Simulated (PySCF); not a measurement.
## Finite-field polarisability of Pd²⁺ (palladium, charge +2)

[Kr] 4d8, high-spin 3F determinant. Computed with PySCF 2.14 in x2c-TZVPPall with one added diffuse shell each of s, p, d, f type (9s7p7d3f1g, 95 functions), with the spin-free X2C one-electron Hamiltonian (Gaussian nucleus). Frozen: [Kr]. Energy changes in a uniform field (μhartree):

| axis | F (au) | HF | MP2 | CCSD | CCSD(T) |
| --- | --- | --- | --- | --- | --- |
| x | 0.0058 | -101.485 | -105.546 | -104.826 | -105.629 |
| x | 0.0116 | -406.009 | -422.266 | -419.382 | -422.600 |
| y | 0.0058 | -101.485 | -105.546 | -104.826 | -105.629 |
| y | 0.0116 | -406.009 | -422.266 | -419.382 | -422.600 |
| z | 0.0058 | -101.485 | -105.546 | -104.826 | -105.629 |
| z | 0.0116 | -406.009 | -422.266 | -419.382 | -422.600 |

Derive α along x at CCSD(T) from the two fields.

With ΔE = −αF²/2 − γF⁴/24, α = −(16 ΔE(F) − ΔE(2F))/(6F²) = 6.280 bohr³.

And the mean polarisability at each level?

HF 6.033, MP2 6.275, CCSD 6.232, CCSD(T) 6.280 bohr³.
